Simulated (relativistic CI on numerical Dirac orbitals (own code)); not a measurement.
Calculated levels, Cf³⁺

Computed by Dirac-Coulomb-Breit CI, orbitals from a KLI potential per configuration, model QED, valence Slater integrals scaled by 0.7 (own radial code, finite nucleus).

CI space (outside the closed core [Rn]): 5f⁹.

The lowest level is 5f⁹ ⁶H°15/2, with 63 % of that term; Hund's rules for 5f⁹ give ⁶H° with J = 15/2, in agreement.

```
No.  Configuration  Term     J  E (eV)   %  Next component (%)  Landé g  jj configuration (%)
  1            5f⁹   ⁶H°  15/2  0.0000  63              28 ⁴I°    1.269          5f7/2^3 (69)
  2            5f⁹   ⁴F°   9/2  0.7512  42              23 ⁶F°    1.276          5f7/2^3 (78)
  3            5f⁹   ⁶F°  11/2  0.8165  35              34 ⁴G°    1.294          5f7/2^3 (64)
  4            5f⁹   ⁶H°  13/2  1.0264  79              16 ⁴I°    1.245  5f5/2^5 5f7/2^4 (77)
  5            5f⁹   ⁴D°   3/2  1.3606  32              22 ²P°    1.187          5f7/2^3 (82)
  6            5f⁹   ⁶F°  11/2  1.4638  40              35 ⁶H°    1.299  5f5/2^5 5f7/2^4 (69)
  7            5f⁹   ⁶H°   9/2  1.6066  41              25 ⁶F°    1.169  5f5/2^5 5f7/2^4 (73)
  8            5f⁹   ⁶F°   7/2  1.6534  55              26 ⁴F°    1.294  5f5/2^5 5f7/2^4 (74)
  9            5f⁹   ²K°  15/2  1.7105  25              23 ⁶H°    1.093  5f5/2^5 5f7/2^4 (62)
 10            5f⁹   ⁶H°   7/2  1.7403  41              29 ⁴G°    0.970  5f5/2^5 5f7/2^4 (43)
 11            5f⁹   ⁶H°   5/2  1.8175  23              21 ⁴G°    0.857          5f7/2^3 (42)
 12            5f⁹   ⁶F°   5/2  2.0237  45              21 ⁴D°    1.100  5f5/2^5 5f7/2^4 (68)
 13            5f⁹   ⁶F°   1/2  2.0395  46              43 ⁴D°   -0.146  5f5/2^5 5f7/2^4 (82)
 14            5f⁹   ⁴K°  17/2  2.2489  47              25 ⁴L°    1.106  5f5/2^5 5f7/2^4 (99)
 15            5f⁹   ⁴M°  21/2  2.3508  72              25 ²N°    1.113  5f5/2^5 5f7/2^4 (89)
 16            5f⁹   ⁴L°  19/2  2.4077  52              26 ⁴M°    1.106  5f5/2^5 5f7/2^4 (93)
 17            5f⁹   ⁴P°   5/2  2.5579  35              25 ⁶P°    1.320  5f5/2^5 5f7/2^4 (51)
 18            5f⁹   ⁴I°  13/2  2.6061  27              24 ⁴K°    1.066  5f5/2^5 5f7/2^4 (79)
 19            5f⁹   ⁶H°  11/2  2.6597  42              26 ⁴G°    1.198  5f5/2^4 5f7/2^5 (63)
 20            5f⁹   ⁶H°   9/2  2.6743  31              30 ⁶F°    1.165  5f5/2^4 5f7/2^5 (50)
 21            5f⁹   ⁶F°   3/2  2.7699  37              27 ⁴P°    1.430  5f5/2^5 5f7/2^4 (51)
 22            5f⁹   ⁴I°  11/2  2.8076  28              23 ⁴G°    1.047  5f5/2^5 5f7/2^4 (67)
 23            5f⁹   ⁴D°   7/2  2.8093  34              25 ⁶P°    1.325  5f5/2^5 5f7/2^4 (44)
 24            5f⁹   ⁴F°   9/2  2.9766  35              16 ²H°    1.121  5f5/2^5 5f7/2^4 (55)
 25            5f⁹   ⁴K°  15/2  3.0598  26              21 ²K°    1.032  5f5/2^5 5f7/2^4 (73)
 26            5f⁹   ⁴I°   9/2  3.1506  30              26 ²H°    0.945  5f5/2^5 5f7/2^4 (76)
 27            5f⁹   ⁴F°   3/2  3.2457  42              26 ²D°    0.836  5f5/2^5 5f7/2^4 (63)
 28            5f⁹   ⁴G°   7/2  3.2797  35              17 ⁴H°    1.022  5f5/2^5 5f7/2^4 (71)
 29            5f⁹   ⁴I°  15/2  3.2995  33              21 ⁴M°    1.058  5f5/2^4 5f7/2^5 (78)
 30            5f⁹   ⁴F°   5/2  3.3492  35              24 ⁴G°    1.014  5f5/2^5 5f7/2^4 (52)
```

Energies count from the lowest computed level; ° marks odd parity. Filled j subshells are mostly left out of the jj labels.

The mean weight of the leading LS term, summed over parents, in these 30 levels is 40 %, and that of the leading jj configuration (from the same eigenvectors) 68 %, so jj coupling describes them better and the LS labels are nominal.

One configuration and one scale for all Slater integrals: terms of lower spin can come out thousands of cm⁻¹ low, and their order can be wrong.

LS names give the leading component of a level, which can be under half, so a name can repeat, a term be missing and a line seem to break the LS rules.

Time and hardware: the calculation behind this took 0.51 s (wall time) on one thread (processor not recorded).
